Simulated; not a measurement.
The numbers below are computed, except where a source is named.
Species: Cm4+. Configuration: [Rn] 5f6 (the NIST ground configuration). Level of theory: scalar-relativistic Kohn-Sham, PBE, spin-polarised, spherical densities, finite nucleus; open shells are filled with parallel spins first (spin-orbit coupling, left out, can overturn this in heavy ions); Fermi nuclear charge, rms radius 5.8153 fm (a radial shooting solver on a logarithmic mesh with Libxc functionals).

Normalised radial functions P(r) = r R(r), r in bohr:

```
   r/bohr * 6s up (the largest magnitude, 1.02, reaches the edge; | marks zero)
  0.00125                             | *
 0.001941                             |  *
 0.003014                             |   *
 0.004642                             |   *
 0.007208                             |  *
  0.01119                             | *
  0.01724                           * |
  0.02677                        *    |
  0.04156                        *    |
  0.06402                             | *
   0.0994                             |       *
   0.1543                            *|
   0.2377                  *          |
   0.3691                             |     *
   0.5731                             |             *
   0.8828             *               |
    1.371  *                          |
    2.128                   *         |
    3.278                            *|
     5.09                             *
```

6s up: eigenvalue -96.152 eV, 5 radial nodes at r = 0.0142, 0.0591, 0.152, 0.333, 0.716 bohr, <r> = 1.32 bohr, 90 % of the charge inside 1.86 bohr.

The calculation behind this took 0.43 s (wall time) on one thread (processor not recorded).
